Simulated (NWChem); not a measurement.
Molecule: CH5NOSi2; SMILES [SiH3][Si@H]1N=CO1

```xyz
10

Si    -0.0058     2.0193     0.2542
Si     0.0814    -0.1525    -0.6305
N      1.1333    -1.3465     0.1803
C      0.0150    -1.8829     0.5250
O     -1.1166    -1.2347     0.0654
H     -0.0535     1.9500     1.7372
H      1.2034     2.7747    -0.1709
H     -1.2170     2.7218    -0.2494
H      0.0685    -0.2032    -2.1165
H     -0.1497    -2.7767     1.1321
```
Atoms are numbered in this order, from 1.

Computed with NWChem. All runs use the structure optimised with B3LYP/6-31G* (spherical d).

### Question
What does the run give for PBE0/def2-SVP? Quantities: highest occupied level (eV); orbital gap (eV); dipole (D).

### Answer
The highest occupied level (eV) comes out as -7.75 and the orbital gap (eV) is 6.82. The dipole (D) comes out as 1.48.
